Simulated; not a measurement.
F, configuration [He] 2s2 2p5.

Method: scalar-relativistic Kohn-Sham, r2SCAN, spin-polarised, spherical densities, finite nucleus; open shells are filled with parallel spins first; meta-GGA in the generalised Kohn-Sham scheme; Fermi nuclear charge, rms radius 2.8976 fm; computed with a radial shooting solver on a logarithmic mesh with Libxc functionals.

Energy parts (hartree):
| part | energy |
|---|---|
| total | -99.79737 |
| kinetic | 99.72071 |
| electron-nucleus | -239.00954 |
| Hartree | 49.77754 |
| exchange-correlation | -10.28608 |

Orbitals (lengths in bohr, moments of r in powers of bohr):
orbital  occ.  eigenvalue (hartree)     <r>
1s up       1             -24.62480  0.1763
1s down     1             -24.58914  0.1760
2s up       1              -1.19694  0.9949
2s down     1              -1.11636   1.011
2p up       3              -0.46194   1.076
2p down     2              -0.38062   1.126

The highest occupied level is 2p down at -10.357 eV. Summed over all electrons, <r^2> = 10.53 bohr^2, which gives a Langevin (diamagnetic) susceptibility term of -8.34 x 10^-6 cm^3/mol. The electron density at the nucleus is 464.8 e/bohr^3 (large components only). The spin density at the nucleus is 0.0554 e/bohr^3 (1s -0.4326, 2s 0.4879).

The run behind this took 0.1 s on one thread (processor not recorded).
